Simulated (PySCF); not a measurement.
IZn (SMILES [Zn+][I]), charge +1, singlet, at a GFN2-xTB geometry (such geometries of metal compounds can be far from the true shape) (all electrons, no relativity).

PySCF was given this input:
```python
from pyscf import gto, scf, dft

mol = gto.Mole()
mol.atom = '''
    Zn   -0.00000000   -0.00000000   -1.52043851
    I     0.00000000    0.00000000    0.86062557
'''
mol.basis = 'sto-3g'
mol.charge = 1
mol.verbose = 4
mol.build()

mf = dft.RKS(mol)
mf.xc = 'camb3lyp'
mf.grids.atom_grid = (99, 590)
mf.grids.prune = None
mf.kernel()
```

### Question
What does this run give for the nuclear repulsion energy, number of basis functions, HOMO energy, total energy?

### Answer

The nuclear repulsion energy is 353.3680 Eh. The number of basis functions is 45. The HOMO energy is -13.71 eV and the total energy is -8611.4959 Eh.

### Question
Roughly what does it cost on one core?

### Answer
very roughly 40 core-seconds.
